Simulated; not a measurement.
The numbers below are computed, except where a source is named.
Problem. Coherent X-ray form factor from a spherical all-electron density. Code: a radial shooting solver on a logarithmic mesh with Libxc functionals. Model: scalar-relativistic Kohn-Sham, SCAN, spin-polarised, spherical densities, finite nucleus; meta-GGA in the generalised Kohn-Sham scheme; Fermi nuclear charge, rms radius of each element as measured or else 0.836 A^(1/3) + 0.57 fm.

sin(theta)/lambda (1/angstrom),f0 (electrons)
0.05,81.667
0.1,80.685
0.15,79.109
0.2,77.020
0.25,74.520
0.3,71.720
0.4,65.657
0.5,59.587
0.6,53.995
0.8,44.891
1,38.216
1.25,31.945
1.5,26.931
2,19.514

The species is in the configuration that NIST lists as its ground one. Which atom or ion scatters so?

Solution. The californium ion Cf16+, [Hg] 5f2. Extrapolating in s^2 from the first two rows gives f0(0) = 82.0, near the electron count 82; among species with that count, the fall with angle is slower the higher Z, and the table is that of Z = 98; from so few rows the species is fixed only to a neighbour or two.

Time and hardware: the calculation behind this took 0.29 s of wall time on one thread (processor not recorded).
